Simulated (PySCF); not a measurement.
CH₃, charge +1, singlet, geometry from GFN2-xTB (a state made from the parent by changing its charge); BLYP/pcseg-1 run with PySCF.

Starting point, a job that works:

Here is a job for PySCF.
```python
from pyscf import gto, scf, dft

mol = gto.M(
    atom='''
C     0.00000000    0.00000000    0.00000000
H     1.08014530   -0.22160089    0.00160170
H    -0.73197963   -0.82463006   -0.00380554
H    -0.34816567    1.04623095    0.00220384
''',
    basis='pcseg-1',
    charge=1,
    verbose=4,
)

mf = dft.RKS(mol)
mf.xc = 'blyp'
mf.kernel()
mf.analyze()
```

It converges to -39.44386 Eh.

Edit:
```diff
 mf = dft.RKS(mol)
-mf.xc = 'blyp'
+mf.xc_code = 'blyp'
 mf.kernel()
```

Q: What does the program do after this edit?

A: The functional was set on a name that is no attribute, so the default LDA ran. The run ends without an error, but with the wrong result: -39.04987 Eh against -39.44386 Eh for the correct input (247.2 kcal/mol). Signs: functional in use LDA,VWN in place of blyp.

Edit:
```diff
     basis='pcseg-1',
-    charge=1,
 )
```

Q: Predict the outcome of the edited job.

A: The charge was left out. The program stops before any SCF cycle: `RuntimeError: Electron number 9 and spin 0 are not consistent`.

Edit:
```diff
+H    -0.73197963   -0.82463006   -0.00380554
```

Q: What happens when this is run?

A: The line of atom 3 was pasted twice. The program stops before any SCF cycle: `RuntimeError: Electron number 9 and spin 0 are not consistent`.

Edit:
```diff
 mf = dft.RKS(mol)
-mf.xc = 'blyp'
+mf.xc = 'byp'
 mf.kernel()
```

Q: What happens when this is run?

A: The functional is misspelt as byp. The program stops before any SCF cycle: `KeyError: "LibXCFunctional: name 'BYP' not found."`.
